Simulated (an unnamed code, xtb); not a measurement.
One start relaxed at several levels (xtb for GFN2-xTB, else the unnamed code in def2-TZVP; the unnamed code runs restricted): [H9Si4]+ (intended: bonds 9 H–Si, 3 Si–Si), flat 2D drawing taken as the geometry.

```xyz
13

Si     0.1999    -2.8063     2.5765
Si     0.0752    -1.0685     0.9814
Si    -0.0494     0.6694    -0.6138
Si    -0.1741     2.4072    -2.2089
H     -0.9688    -3.1273     3.4053
H      1.4529    -3.5696     2.7401
H      1.4813    -1.3236     0.5935
H     -1.3283    -0.8138     1.3685
H     -1.4478     0.9231    -0.2281
H      1.3509     0.4153    -1.0000
H     -0.2511     3.4812    -3.1947
H      1.2196     2.1543    -2.5933
H     -1.5604     2.6587    -1.8265
```
Charge +1, spin multiplicity 1.

Bonds are judged by distance (1.2 times the sum of covalent radii, 1.32 for bridging hydrogen, 1.5 where pieces are held stiffly; atoms across a flat four-ring of two O, N, S or halogen bridges, and doubly bridged s-block atoms, are not joined).

```tsv
level	first stationary point	lowering from it (kcal/mol)	final structure	point group	Si–Si bonds (Å)	Si–H bonds (Å)	lowest mode (cm⁻¹)	rough cost (core-s, shared machine)
GFN2-xTB	minimum	0.0	same bonds	Cs	2.344 to 2.381	1.459 to 1.478	21	-
PBE	minimum	0.0	lost Si–Si; formed Si–Si, Si–H (bonds: 10 H–Si, 3 Si–Si)	C1	2.326 to 2.371	1.484 to 1.692	67	600
PBE0	minimum	0.0	…	C1	…	…	32	900
```

Task: Estimate the withheld PBE0 entries.

Result: 
- PBE0, final structure: formed Si–H (bonds: 10 H–Si, 3 Si–Si)
- PBE0, Si–Si bonds (Å): 2.199 to 2.358
- PBE0, Si–H bonds (Å): 1.474 to 1.745

The run left the plane of its flat start without a push: numerical noise or an electronic solution of lower symmetry broke it.
PBE: Another start of this set ends 1.75 kcal/mol lower at this level (bonds 10 H–Si, 3 Si–Si; C2).
PBE0: Another start of this set ends 16.7 kcal/mol lower at this level (bonds 10 H–Si, 3 Si–Si; C1).
